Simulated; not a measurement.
Kinetic energies: the exact non-interacting value of the Kohn-Sham orbitals and orbital-free approximations, as 100 (|E| - |E exact|)/|E exact|, negative where the magnitude is too small. Species: Cd+ [Kr] 4d10 5s1; Zn [Ar] 3d10 4s2; H 1s1; Mc [Rn] 5f14 6d10 7s2 7p3. All-electron calculation, non-relativistic Kohn-Sham, r2SCAN, spin-polarised, spherical densities, point nucleus; meta-GGA in the generalised Kohn-Sham scheme. Program: a radial shooting solver on a logarithmic mesh with Libxc functionals. Every spin shell is full or empty, so the densities are truly spherical. Functionals are evaluated on that one density, not self-consistently.

functional,Cd+,Zn,H,Mc
exact (hartree),5465.04,1778.17,0.500173,43583.2
Thomas-Fermi,-5.34,-6.33,-8.64,-4.10
von Weizsacker,-57.86,-50.62,0.00,-68.67
TF + vW,+36.80,+43.05,+91.36,+27.23
TF + vW/9,-0.66,-0.85,+2.47,-0.62
TF + vW/5,+3.09,+3.54,+11.36,+2.17
LC94,+0.09,-0.08,+2.00,+0.04
APBEK,+0.15,+0.01,+1.86,+0.05
PG1,+15.35,+18.52,+54.80,+10.80

Cost: 4 timed runs behind this needed 0.09 to 0.5 s of wall time each, on one thread (processor not recorded).
